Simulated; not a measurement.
C15H21CoS6⁻, that is Co(sacsac)3 with one electron more, relaxed as a doublet with UKS PBE-D4/def2-SVP, starting from the PBE-D4/def2-SVP geometry of the neutral singlet. Force threshold 0.03 eV/Å.

Single mean-field runs in def2-SVP are fitted with def2-universal-jkfit. The highest occupied level of the relaxed charge -1 doublet lies above zero (up to 0.40 eV). By energy differences its removal costs 1.39 eV (each at its own geometry, to the charge 0 singlet, at PBE0-D4/def2-TZVP). The relaxation made no stability test and no search for a lower SCF solution. No other spin state of charge -1 was run.

Start:

```csv
atom,x (Å),y (Å),z (Å)
Co1,-0.0494,0.0469,0.0074
S2,1.3525,-0.1171,-1.7386
C3,0.5923,-0.3658,-3.2386
C4,1.5623,-0.5161,-4.3917
C5,-0.7770,-0.4599,-3.5401
C6,-1.9172,-0.3685,-2.7229
C7,-3.2609,-0.5448,-3.3993
S8,-2.0251,-0.1089,-1.0480
H9,1.2295,0.0774,-5.2678
H10,2.5851,-0.2016,-4.1111
H11,1.6078,-1.5797,-4.7105
H12,-0.9967,-0.6295,-4.6090
H13,-3.3389,0.1123,-4.2901
H14,-4.0991,-0.3188,-2.7142
H15,-3.3743,-1.5925,-3.7517
S16,1.7937,-0.0252,1.2876
C17,2.5468,1.4791,1.5321
C18,3.8090,1.3965,2.3650
C19,2.1720,2.7510,1.0666
C20,1.0835,3.1702,0.2819
C21,1.0092,4.6452,-0.0543
S22,-0.1823,2.2540,-0.3839
H23,3.8297,2.1992,3.1305
H24,3.9049,0.4162,2.8686
H25,4.7000,1.5357,1.7155
H26,2.8507,3.5663,1.3744
H27,1.1037,5.2599,0.8648
H28,0.0610,4.9044,-0.5609
H29,1.8494,4.9251,-0.7255
S30,0.0227,-2.1962,0.0627
C31,-0.7398,-2.8982,1.4102
C32,-0.6428,-4.4092,1.4420
C33,-1.4167,-2.2796,2.4749
C34,-1.6738,-0.9254,2.7515
C35,-2.4248,-0.6184,4.0306
S36,-1.2430,0.4571,1.8640
H37,-1.6176,-4.8619,1.7167
H38,-0.3165,-4.8200,0.4681
H39,0.0964,-4.7241,2.2098
H40,-1.8200,-2.9811,3.2266
H41,-3.3571,-1.2178,4.0880
H42,-2.6851,0.4536,4.1077
H43,-1.8041,-0.8899,4.9112
```

```
step   energy (eV)  largest force component (eV/Å)  SCF passes
   1  -118453.0460                           0.322          45
   2  -118453.0771                           0.138          28
   3  -118453.0853                           0.072          27
   4  -118453.0873                           0.029          28
   5  -118453.0887                           0.027          28
   6  -118453.0903                           0.051          26
   7  -118453.0916                           0.051          27
   8  -118453.0928                           0.075          27
   9  -118453.0939                           0.078          28
  10  -118453.0966                           0.071          26
  11  -118453.0970                           0.088          27
  12  -118453.0991                           0.081          28
  13  -118453.1003                           0.061          28
  14  -118453.1022                           0.048          27
  15  -118453.1045                           0.072          28
  16  -118453.1066                           0.029          28
  17  -118453.1073                           0.084          27
  18  -118453.1083                           0.035          22
  19  -118453.1083                           0.034          21
  20  -118453.1091                           0.042          29
  21  -118453.1099                           0.036          28
  22  -118453.1103                           0.093          28
  23  -118453.1110                           0.057          23
  24  -118453.1117                           0.012          29
```

Force components are those of the run's own axes.

End:

```
atom   x (Å)   y (Å)   z (Å)
 Co1   0.009   0.081  -0.004
  S2   1.379  -0.022  -1.782
  C3   0.590  -0.394  -3.255
  C4   1.550  -0.644  -4.401
  C5  -0.788  -0.481  -3.523
  C6  -1.918  -0.341  -2.698
  C7  -3.277  -0.546  -3.338
  S8  -1.997  -0.063  -1.011
  H9   1.047  -0.531  -5.384
 H10   2.412   0.054  -4.363
 H11   1.973  -1.673  -4.352
 H12  -1.028  -0.701  -4.580
 H13  -3.255  -0.294  -4.419
 H14  -4.054   0.074  -2.846
 H15  -3.604  -1.607  -3.246
 S16   1.871  -0.012   1.259
 C17   2.597   1.510   1.568
 C18   3.865   1.407   2.393
 C19   2.174   2.789   1.169
 C20   1.090   3.221   0.383
 C21   0.994   4.704   0.081
 S22  -0.118   2.292  -0.396
 H23   4.154   2.392   2.816
 H24   3.743   0.686   3.228
 H25   4.717   1.038   1.779
 H26   2.818   3.611   1.535
 H27   1.462   5.309   0.886
 H28  -0.061   5.026  -0.036
 H29   1.516   4.952  -0.871
 S30   0.075  -2.164   0.001
 C31  -0.730  -2.885   1.328
 C32  -0.615  -4.397   1.348
 C33  -1.464  -2.273   2.358
 C34  -1.705  -0.921   2.668
 C35  -2.506  -0.632   3.923
 S36  -1.127   0.484   1.886
 H37  -1.384  -4.852   2.006
 H38  -0.723  -4.823   0.329
 H39   0.383  -4.717   1.722
 H40  -1.931  -2.986   3.063
 H41  -3.277  -1.412   4.098
 H42  -3.009   0.354   3.862
 H43  -1.847  -0.609   4.820
```

By distances, no bond broke or formed. The bond that changes most is S16–C17, from 1.70 to 1.71 Å (atoms count from 1).

The force fell under the threshold at step 4, but the optimiser went on and released 0.024 eV more. No frequencies were taken in this run, so the end may be a saddle point.

Run time 2.3 min (2 threads of AMD EPYC 7R13 on a shared host and a share (18 GiB) of an NVIDIA H100 80GB HBM3).
